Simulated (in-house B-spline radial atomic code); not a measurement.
Whole-atom quantities along the 19-electron series, configuration [Ar] 3d1. Computed with a B-spline radial code for spherical atoms: non-relativistic Hartree-Fock, average of the configuration, point nuclei.

This level leaves out relativity, spin-orbit splitting included, which matters for heavy ions.

| ion | Z | E/Z² (Eh) | Σ<r²> (bohr²) | n(0)/Z³ (bohr⁻³) | Lamb diamagnetic shielding (ppm) | repulsion over attraction |
| --- | --- | --- | --- | --- | --- | --- |
| Rn67+ | 86 | -2.2809 | 0.31563 | 0.7188 | 7284.61 | 0.04403 |
| Fr68+ | 87 | -2.2834 | 0.30761 | 0.71903 | 7373.37 | 0.043543 |
| Ra69+ | 88 | -2.2857 | 0.29989 | 0.71925 | 7462.13 | 0.043067 |
| Ac70+ | 89 | ? | ? | ? | ? | ? |
| Th71+ | 90 | ? | ? | ? | ? | ? |
| Pa72+ | 91 | -2.2925 | 0.2784 | 0.7199 | 7728.39 | 0.041698 |
| U73+ | 92 | -2.2947 | 0.27175 | 0.7201 | 7817.14 | 0.041261 |
| Np74+ | 93 | ? | ? | ? | ? | ? |
| Pu75+ | 94 | -2.2989 | 0.25914 | 0.7205 | 7994.65 | 0.040413 |
| Am76+ | 95 | -2.3009 | 0.25316 | 0.72069 | 8083.41 | 0.040002 |
| Cm77+ | 96 | -2.3029 | 0.24739 | 0.72088 | 8172.16 | 0.0396 |
| Bk78+ | 97 | -2.3049 | 0.24182 | 0.72107 | 8260.92 | 0.039205 |
| Cf79+ | 98 | -2.3068 | 0.23643 | 0.72125 | 8349.67 | 0.038818 |
| Es80+ | 99 | -2.3087 | 0.23121 | 0.72143 | 8438.43 | 0.038438 |
| Fm81+ | 100 | -2.3105 | 0.22617 | 0.72161 | 8527.18 | 0.038066 |

Q: Fill in the row of Ac70+.

A: E/Z² (Eh): -2.288; Σ<r²> (bohr²): 0.29246; n(0)/Z³ (bohr⁻³): 0.71947; Lamb diamagnetic shielding (ppm): 7550.88; repulsion over attraction: 0.042601.

Q: Fill in the row of Th71+.

A: E/Z² (Eh): -2.2903; Σ<r²> (bohr²): 0.2853; n(0)/Z³ (bohr⁻³): 0.71969; Lamb diamagnetic shielding (ppm): 7639.64; repulsion over attraction: 0.042145.

Q: Fill in the row of Np74+.

A: E/Z² (Eh): -2.2968; Σ<r²> (bohr²): 0.26533; n(0)/Z³ (bohr⁻³): 0.7203; Lamb diamagnetic shielding (ppm): 7905.9; repulsion over attraction: 0.040833.

Q: With what power of Z does the column «Σ<r²> (bohr²)» change over this range?

A: A fit of the logarithm of its size against log Z from Z = 86 to 100 has slope -2.21. Unscreened non-relativistic hydrogenic orbitals would give -2.

Timing: 15 timed runs behind this took 0.03 to 0.06 s of wall time each (median 0.05 s), on one thread (processor not recorded).
